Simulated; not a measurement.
All-electron atom: Rg95+ in [Ne] 3s2 3p4 (not the ground configuration).

All-electron calculation, scalar-relativistic Kohn-Sham, PBEsol, spin-polarised, spherical densities, point nucleus; open shells are filled with parallel spins first (spin-orbit coupling, left out, can overturn this in heavy ions). Program: a radial shooting solver on a logarithmic mesh with Libxc functionals.

Energy parts (hartree):
| part | energy |
|---|---|
| total | -32519.5538 |
| kinetic | 47369.5371 |
| electron-nucleus | -81823.3115 |
| Hartree | 2225.9646 |
| exchange-correlation | -291.7440 |

Orbitals (lengths in bohr, moments of r in powers of bohr; r(90%) holds 90 % of the orbital's charge):
[
 {"orbital": "1s up", "occ.": "1", "eigenvalue (hartree)": "-7310.641", "r(90%)": "0.0189", "<1/r>": "187.6", "<r>": "0.009892"},
 {"orbital": "1s down", "occ.": "1", "eigenvalue (hartree)": "-7310.162", "r(90%)": "0.0189", "<1/r>": "187.6", "<r>": "0.009891"},
 {"orbital": "2s up", "occ.": "1", "eigenvalue (hartree)": "-1764.726", "r(90%)": "0.0654", "<1/r>": "44.40", "<r>": "0.04135"},
 {"orbital": "2s down", "occ.": "1", "eigenvalue (hartree)": "-1764.360", "r(90%)": "0.0654", "<1/r>": "44.40", "<r>": "0.04135"},
 {"orbital": "2p up", "occ.": "3", "eigenvalue (hartree)": "-1412.591", "r(90%)": "0.0683", "<1/r>": "31.25", "<r>": "0.04160"},
 {"orbital": "2p down", "occ.": "3", "eigenvalue (hartree)": "-1412.111", "r(90%)": "0.0683", "<1/r>": "31.25", "<r>": "0.04159"},
 {"orbital": "3s up", "occ.": "1", "eigenvalue (hartree)": "-693.0860", "r(90%)": "0.152", "<1/r>": "16.68", "<r>": "0.1036"},
 {"orbital": "3s down", "occ.": "1", "eigenvalue (hartree)": "-691.7901", "r(90%)": "0.152", "<1/r>": "16.68", "<r>": "0.1036"},
 {"orbital": "3p up", "occ.": "3", "eigenvalue (hartree)": "-593.6983", "r(90%)": "0.165", "<1/r>": "13.09", "<r>": "0.1105"},
 {"orbital": "3p down", "occ.": "1", "eigenvalue (hartree)": "-592.4118", "r(90%)": "0.165", "<1/r>": "13.08", "<r>": "0.1106"}
]

The highest occupied level is 3p down at -16120.3 eV. The density falls to 0.001 e/bohr^3 at r = 0.37 bohr. Summed over all electrons, <r^2> = 0.09856 bohr^2, which gives a Langevin (diamagnetic) susceptibility term of -0.0781 x 10^-6 cm^3/mol. Spin moment in Bohr magnetons: 2.

The calculation behind this needed 0.33 s of wall time on one thread (processor not recorded).
